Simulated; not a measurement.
Fr II, configuration [Hg] 6p5 6f1 (not the ground configuration).

Method: scalar-relativistic Kohn-Sham, PBE, spin-unpolarised, spherical densities, finite nucleus; Fermi nuclear charge, rms radius 5.6951 fm; computed with a radial shooting solver on a logarithmic mesh with Libxc functionals.

Energy parts (Ry):
part                        energy
total                  -48495.1149
kinetic                 55782.9160
electron-nucleus      -121693.0392
Hartree                 18269.6971
exchange-correlation     -854.6887

Orbitals (lengths in bohr, moments of r in powers of bohr; <r^-3> diverges for s and p1/2; r(max) is where P^2 peaks; r(90%) holds 90 % of the orbital's charge):
[
 {"orbital": "1s", "occ.": "2", "eigenvalue (Ry)": "-7447.003", "<r>": "0.01480", "<r^-3>": "-", "r(90%)": "0.0273", "r(max)": "0.008955"},
 {"orbital": "2s", "occ.": "2", "eigenvalue (Ry)": "-1363.267", "<r>": "0.06222", "<r^-3>": "-", "r(90%)": "0.0970", "r(max)": "0.05254"},
 {"orbital": "2p", "occ.": "6", "eigenvalue (Ry)": "-1153.106", "<r>": "0.05719", "<r^-3>": "37590", "r(90%)": "0.0934", "r(max)": "0.04426"},
 {"orbital": "3s", "occ.": "2", "eigenvalue (Ry)": "-336.9993", "<r>": "0.1605", "<r^-3>": "-", "r(90%)": "0.236", "r(max)": "0.1483"},
 {"orbital": "3p", "occ.": "6", "eigenvalue (Ry)": "-277.7344", "<r>": "0.1635", "<r^-3>": "8921", "r(90%)": "0.245", "r(max)": "0.1497"},
 {"orbital": "3d", "occ.": "10", "eigenvalue (Ry)": "-221.7181", "<r>": "0.1484", "<r^-3>": "1039", "r(90%)": "0.230", "r(max)": "0.1221"},
 {"orbital": "4s", "occ.": "2", "eigenvalue (Ry)": "-82.23614", "<r>": "0.3502", "<r^-3>": "-", "r(90%)": "0.501", "r(max)": "0.3317"},
 {"orbital": "4p", "occ.": "6", "eigenvalue (Ry)": "-62.82788", "<r>": "0.3751", "<r^-3>": "2270", "r(90%)": "0.542", "r(max)": "0.3519"},
 {"orbital": "4d", "occ.": "10", "eigenvalue (Ry)": "-41.75533", "<r>": "0.3913", "<r^-3>": "237.7", "r(90%)": "0.580", "r(max)": "0.3561"},
 {"orbital": "4f", "occ.": "14", "eigenvalue (Ry)": "-18.88152", "<r>": "0.3971", "<r^-3>": "51.10", "r(90%)": "0.622", "r(max)": "0.3142"},
 {"orbital": "5s", "occ.": "2", "eigenvalue (Ry)": "-17.20949", "<r>": "0.7500", "<r^-3>": "-", "r(90%)": "1.06", "r(max)": "0.7041"},
 {"orbital": "5p", "occ.": "6", "eigenvalue (Ry)": "-11.47727", "<r>": "0.8473", "<r^-3>": "484.9", "r(90%)": "1.21", "r(max)": "0.7826"},
 {"orbital": "5d", "occ.": "10", "eigenvalue (Ry)": "-5.15728", "<r>": "1.032", "<r^-3>": "38.37", "r(90%)": "1.52", "r(max)": "0.9067"},
 {"orbital": "6s", "occ.": "2", "eigenvalue (Ry)": "-2.96782", "<r>": "1.738", "<r^-3>": "-", "r(90%)": "2.48", "r(max)": "1.573"},
 {"orbital": "6p", "occ.": "5", "eigenvalue (Ry)": "-1.72481", "<r>": "2.158", "<r^-3>": "66.88", "r(90%)": "3.12", "r(max)": "1.905"},
 {"orbital": "6f", "occ.": "1", "eigenvalue (Ry)": "-0.16609", "<r>": "10.29", "<r^-3>": "0.2082", "r(90%)": "14.9", "r(max)": "10.43"}
]

The highest occupied level is 6f at -2.260 eV. The density falls to 0.001 e/bohr^3 at r = 4.00 bohr. The electron density at the nucleus is 4.459e+06 e/bohr^3 (large components only). Summed over all electrons, <r^2> = 178.9 bohr^2, which gives a Langevin (diamagnetic) susceptibility term of -142 x 10^-6 cm^3/mol.

The run behind this took 0.21 s (wall time) on one thread (processor not recorded).
